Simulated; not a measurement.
Consider the formal hydrolysis of a C–C bond: `OC(F)(CF)CF` + H₂O → `OC(O)(F)CF` + `CF`.

Program: an electronic-structure code. Geometries: PBE0-D4/def2-TZVP. ΔE: electronic, gas phase. CCSD(T)/CBS adds triple-zeta CCSD(T) − MP2 to the extrapolated MP2 energy (def2 sets, frozen cores). This one scheme is used for every species. DFT in def2-TZVPP. B3LYP here is the variant with VWN-RPA as its local correlation; programs differ in this. HSE06 is defined as in plane-wave codes. One conformer a species, not always the lowest.

`OC(F)(CF)CF`:

```xyz
12

O     0.638   -0.627   -1.342
C     0.100    0.192   -0.384
F     0.220    1.514   -0.783
C    -1.373   -0.143   -0.294
F    -1.955    0.571    0.727
C     0.817    0.062    0.949
F     2.178    0.105    0.714
H     1.600   -0.567   -1.278
H    -1.500   -1.210   -0.096
H    -1.854    0.122   -1.238
H     0.546    0.882    1.613
H     0.582   -0.900    1.412
```

H₂O:

Z-matrix (Å, degrees):
```
O
H 1 0.960
H 1 0.960 2 105.1
```

`OC(O)(F)CF`:

Cartesian coordinates in Å:
```
O 0.478 -1.404 0.074
C -0.112 -0.246 -0.361
O -1.442 -0.444 -0.538
F 0.480 0.105 -1.565
C 0.073 0.917 0.597
F 1.416 1.031 0.885
H 1.412 -1.224 0.234
H -1.560 -1.291 -0.984
H -0.275 1.843 0.137
H -0.471 0.712 1.520
```

`CF`:

```xyz
5

C     0.050   -0.003    0.035
F    -1.071    0.064   -0.762
H     0.817    0.661   -0.370
H     0.418   -1.031    0.048
H    -0.214    0.309    1.048
```

```json
{"level": "LDA (SPW92)", "ΔE (kJ/mol)": "0.1", "difference from CCSD(T)/CBS": "-8.5"}
{"level": "PBE-D4", "ΔE (kJ/mol)": "0.3", "difference from CCSD(T)/CBS": "-8.3"}
{"level": "revPBE-D4", "ΔE (kJ/mol)": "1.7", "difference from CCSD(T)/CBS": "-6.9"}
{"level": "BLYP-D4", "ΔE (kJ/mol)": "-0.5", "difference from CCSD(T)/CBS": "-9.1"}
{"level": "r2SCAN-D4", "ΔE (kJ/mol)": "-1.8", "difference from CCSD(T)/CBS": "-10.4"}
{"level": "B97M-V", "ΔE (kJ/mol)": "-2.7", "difference from CCSD(T)/CBS": "-11.3"}
{"level": "B3LYP-D4", "ΔE (kJ/mol)": "-1.1", "difference from CCSD(T)/CBS": "-9.7"}
{"level": "r2SCANh-D4", "ΔE (kJ/mol)": "-1.8", "difference from CCSD(T)/CBS": "-10.4"}
{"level": "r2SCAN0-D4", "ΔE (kJ/mol)": "-1.8", "difference from CCSD(T)/CBS": "-10.4"}
{"level": "HSE06-D4", "ΔE (kJ/mol)": "-0.4", "difference from CCSD(T)/CBS": "-9.0"}
{"level": "BHLYP-D4", "ΔE (kJ/mol)": "-2.9", "difference from CCSD(T)/CBS": "-11.5"}
{"level": "CAM-B3LYP-D4", "ΔE (kJ/mol)": "-2.1", "difference from CCSD(T)/CBS": "-10.7"}
{"level": "ωB97M-V", "ΔE (kJ/mol)": "1.3", "difference from CCSD(T)/CBS": "-7.3"}
{"level": "B2PLYP", "ΔE (kJ/mol)": "-1.4", "difference from CCSD(T)/CBS": "-10.0"}
{"level": "PBE-QIDH", "ΔE (kJ/mol)": "0.6", "difference from CCSD(T)/CBS": "-8.0"}
{"level": "PBE", "ΔE (kJ/mol)": "-2.8", "difference from CCSD(T)/CBS": "-11.4"}
{"level": "revPBE", "ΔE (kJ/mol)": "-5.2", "difference from CCSD(T)/CBS": "-13.8"}
{"level": "BLYP", "ΔE (kJ/mol)": "-6.7", "difference from CCSD(T)/CBS": "-15.3"}
{"level": "r2SCAN", "ΔE (kJ/mol)": "-2.8", "difference from CCSD(T)/CBS": "-11.4"}
{"level": "PBE0", "ΔE (kJ/mol)": "-2.9", "difference from CCSD(T)/CBS": "-11.5"}
{"level": "B3LYP", "ΔE (kJ/mol)": "-5.9", "difference from CCSD(T)/CBS": "-14.5"}
{"level": "r2SCANh", "ΔE (kJ/mol)": "-2.8", "difference from CCSD(T)/CBS": "-11.4"}
{"level": "r2SCAN0", "ΔE (kJ/mol)": "-2.9", "difference from CCSD(T)/CBS": "-11.5"}
{"level": "HSE06", "ΔE (kJ/mol)": "-3.0", "difference from CCSD(T)/CBS": "-11.6"}
{"level": "BHLYP", "ΔE (kJ/mol)": "-6.5", "difference from CCSD(T)/CBS": "-15.1"}
{"level": "CAM-B3LYP", "ΔE (kJ/mol)": "-4.9", "difference from CCSD(T)/CBS": "-13.5"}
{"level": "LC-ωPBE", "ΔE (kJ/mol)": "-1.7", "difference from CCSD(T)/CBS": "-10.3"}
{"level": "RPA@PBE/def2-TZVPP", "ΔE (kJ/mol)": "4.3", "difference from CCSD(T)/CBS": "-4.3"}
{"level": "CCSD/def2-SVP", "ΔE (kJ/mol)": "-12.1", "difference from CCSD(T)/CBS": "-20.7"}
{"level": "CCSD(T)/def2-SVP", "ΔE (kJ/mol)": "-11.6", "difference from CCSD(T)/CBS": "-20.2"}
{"level": "HF/def2-TZVPP", "ΔE (kJ/mol)": "-13.9", "difference from CCSD(T)/CBS": "-22.5"}
{"level": "MP2/def2-TZVPP", "ΔE (kJ/mol)": "7.1", "difference from CCSD(T)/CBS": "-1.5"}
{"level": "SCS-MP2/def2-TZVPP", "ΔE (kJ/mol)": "3.4", "difference from CCSD(T)/CBS": "-5.2"}
{"level": "CCSD/def2-TZVPP", "ΔE (kJ/mol)": "3.1", "difference from CCSD(T)/CBS": "-5.5"}
{"level": "CCSD(T)/def2-TZVPP", "ΔE (kJ/mol)": "4.4", "difference from CCSD(T)/CBS": "-4.2"}
{"level": "HF/def2-QZVPP", "ΔE (kJ/mol)": "-13.4", "difference from CCSD(T)/CBS": "-22.0"}
{"level": "MP2/def2-QZVPP", "ΔE (kJ/mol)": "9.7", "difference from CCSD(T)/CBS": "1.1"}
{"level": "HF/CBS(def2)", "ΔE (kJ/mol)": "-13.4", "difference from CCSD(T)/CBS": "-22.0"}
{"level": "MP2/CBS(def2)", "ΔE (kJ/mol)": "11.3", "difference from CCSD(T)/CBS": "2.7"}
{"level": "CCSD/CBS(def2)", "ΔE (kJ/mol)": "7.3", "difference from CCSD(T)/CBS": "-1.3"}
{"level": "CCSD(T)/CBS", "ΔE (kJ/mol)": "8.6", "difference from CCSD(T)/CBS": "0"}
```

Largest T1 diagnostic among the species: 0.011.

In def2-TZVPP, CCSD(T) changes the Hartree–Fock value by +18.2 kJ/mol (the triples alone add +1.3 kJ/mol) and MP2 changes it by +20.9 kJ/mol. Leaving LDA and LC-ωPBE aside and taking each functional with its dispersion term where it has one, the values spread over 4.6 kJ/mol, from BHLYP-D4 to revPBE-D4.

CCSD(T)/CBS has its own doubt, a few kJ/mol and more with outer-core shells, so smaller differences from it don't rank the levels.

Wall-clock times of runs on species here (3 to 12 atoms): HSE06-D4/def2-TZVPP single point, 0.65 s on 2 threads; revPBE-D4/def2-TZVPP single point (4 runs), 0.2 to 2.1 s each on 2 to 4 threads; CAM-B3LYP-D4/def2-TZVPP single point (4 runs), 0.25 to 3.6 s each on 2 to 4 threads; r2SCAN0-D4/def2-TZVPP single point (4 runs), 0.4 to 5 s each on 2 to 4 threads; PBE0-D4/def2-TZVP relaxation (4 runs), 0.8 to 33 s each on 2 to 4 threads; PBE0-D4/def2-TZVP vibrational analysis (4 runs), 0.8 s to 3.3 min each on 2 to 4 threads. They ran on AMD EPYC 9R45 or Arm Neoverse V2 (where recorded). Some hosts were shared, and the program was a development build.
